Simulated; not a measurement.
All-electron atom: Mt I in [Rn] 5f14 6d7 7s1.75 7p0.25 (fractional occupations, a model configuration). Method: Dirac Kohn-Sham, PBE, spin-unpolarised, spherical densities, point nucleus; open shells are shared between the two j in proportion to 2j + 1; computed with a radial shooting solver on a logarithmic mesh with Libxc functionals.

Radial electron density D(r) = 4 pi r^2 rho(r):

```
   r/bohr * D(r) (the largest magnitude, 220, reaches the edge; | marks zero)
0.0007646 |           *
0.0009044 |              *
  0.00107 |                *
 0.001266 |                   *
 0.001497 |                       *
 0.001785 |                           *
 0.002112 |                               *
 0.002498 |                                  *
 0.002955 |                                      *
 0.003496 |                                          *
 0.004135 |                                             *
 0.004892 |                                               *
 0.005787 |                                               *
 0.006845 |                                               *
 0.008097 |                                             *
 0.009579 |                                           *
  0.01133 |                                         *
   0.0134 |                                        *
  0.01586 |                                        *
  0.01876 |                                           *
  0.02219 |                                               *
  0.02646 |                                                    *
   0.0313 |                                                      *
  0.03702 |                                                     *
   0.0438 |                                                 *
  0.05181 |                                             *
  0.06129 |                                             *
   0.0725 |                                                 *
  0.08576 |                                                      *
   0.1014 |                                                      *
     0.12 |                                               *
    0.142 |                                       *
   0.1679 |                                     *
   0.1986 |                                         *
    0.235 |                                         *
    0.278 |                                  *
   0.3288 |                       *
   0.3921 |                 *
   0.4638 |                *
   0.5487 |                *
   0.6491 |              *
   0.7678 |          *
   0.9083 |       *
    1.074 |     *
    1.271 |   *
    1.503 |  *
    1.779 | *
    2.104 |*
    2.489 |*
    2.944 *
    3.483 *
     4.12 *
    4.873 *
    5.811 *
    6.874 *
    8.132 *
    9.619 *
    11.38 *
    13.46 *
    15.92 *
```

D(r) has 5 maxima, at r = 0.00593, 0.0321, 0.0929, 0.220, 0.507 bohr, and minima at 0.0140, 0.0566, 0.160, 0.439 bohr, inside which lie 2.21, 10.59, 30.27, 63.67 electrons.

Run time: the run behind this took 0.24 s of wall time on one thread (processor not recorded).
